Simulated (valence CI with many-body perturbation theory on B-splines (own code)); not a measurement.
**Energy levels of Ds XXVIII**

Calculated by relativistic CI+MBPT: five valence electrons over a frozen Dirac-Fock core [Xe] 4f14 5d10, radial functions for each j: 7 s, 7 p, 7 d, 7 f, 4 g, 2 h, with the one-electron correlation potential Σ1, the two-electron term Σ2, the three-electron term Σ3, Breit, model QED; selected CI, second order for the rest, scaled by the run's own slope (own B-spline code, finite nucleus).

The last digits are not significant, and no measured levels were compared; by estimate large intervals hold to a few tenths of a per cent, small ones and those within an open d or f shell to about a per cent. Among the levels kept, up to 960 cm⁻¹ of a level comes from second order outside the variational space, and about a tenth of that is noise between levels of different J, which matters for small intervals. The start configuration was taken from a lighter ion of the sequence.

Levels 181 to 203 of 203, with energies above the lowest level, (5f5/2^4 6s) J=7/2. "Leading %" is the weight of the configuration and term that name the level; weights of strongly mixed levels are sums over their largest components and can fall short. In the jj column 3d3/2^4 stands for four electrons in 3d with j = 3/2. Lifetimes count E1, E2, E3, M1 and M2 decay at the calculated energies, and are blank where another channel may lead or the interval is too uncertain; long ones can be off by a factor of two.

```
No.  Configuration  Term     J  E (eV)  Leading %                 Leading jj      g  Lifetime
181         5f4 6s    4K  13/2  22.254         26    5f5/2 5f7/2^3 6s (60 %)  1.041   37.9 μs
182            5f5   4F°   9/2  22.286         24     5f5/2^3 5f7/2^2 (80 %)  1.039   1.48 μs
183            5f5   2H°  11/2  22.302         27     5f5/2^3 5f7/2^2 (82 %)  1.062   11.0 μs
184            5f5   2D°   5/2  22.481         36     5f5/2^3 5f7/2^2 (91 %)  1.168   5.20 μs
185         5f4 6s    2L  15/2  22.531         43  5f5/2^2 5f7/2^2 6s (95 %)  1.025   15.0 μs
186         5f4 6s    4F   7/2  22.611         26  5f5/2^2 5f7/2^2 6s (81 %)  1.188   11.0 μs
187            5f5   2I°  13/2  22.686         30     5f5/2^3 5f7/2^2 (89 %)  1.053   11.9 μs
188         5f4 6s    4G  11/2  22.757         33  5f5/2^2 5f7/2^2 6s (78 %)  1.136   4.18 μs
189         5f4 6s    4D   5/2  22.760         33  5f5/2^2 5f7/2^2 6s (78 %)  1.168   7.95 μs
190            5f5   4G°   7/2  22.833         20     5f5/2^3 5f7/2^2 (55 %)  1.108   2.55 μs
191         5f4 6s    2I  13/2  22.834         36  5f5/2^2 5f7/2^2 6s (77 %)  1.114   15.5 μs
192         5f4 6s    2K  13/2  22.885         31  5f5/2^2 5f7/2^2 6s (51 %)  1.010   15.0 μs
193         5f4 6s    2G   9/2  22.929         28  5f5/2^2 5f7/2^2 6s (84 %)  1.119   5.64 μs
194        5f3 6s2   2G°   9/2  23.141         68  5f5/2 5f7/2^2 6s^2 (69 %)  1.097   7.09 μs
195         5f4 6s    4D   3/2  23.339         44  5f5/2^2 5f7/2^2 6s (83 %)  1.353   3.38 μs
196         5f4 6s    2H   9/2  23.493         24    5f5/2 5f7/2^3 6s (50 %)  1.071   5.40 μs
197            5f5   6H°  13/2  23.537         35     5f5/2^2 5f7/2^3 (62 %)  1.094   16.2 μs
198            5f5   4P°   1/2  23.580         56     5f5/2^3 5f7/2^2 (90 %)  1.573   2.92 μs
199         5f4 6s    2G   7/2  23.649         39  5f5/2^2 5f7/2^2 6s (69 %)  1.002   1.28 μs
200         5f4 6s    4I  15/2  23.656         44    5f5/2 5f7/2^3 6s (95 %)  1.045   25.1 μs
201         5f4 6s    2I  11/2  23.656         47  5f5/2^2 5f7/2^2 6s (75 %)  1.025   9.43 μs
202            5f5   6H°  15/2  23.670         26     5f5/2^2 5f7/2^3 (63 %)  1.093   34.9 μs
203            5f5   4I°  11/2  23.705         28     5f5/2^2 5f7/2^3 (69 %)  1.066   6.90 μs
```

Where two levels of one J and parity lie close, their mixing, g and order are uncertain.

Timing: the run behind this took 23 min of wall time on one thread of Intel Xeon at 2.3 GHz. The host was shared with other jobs.
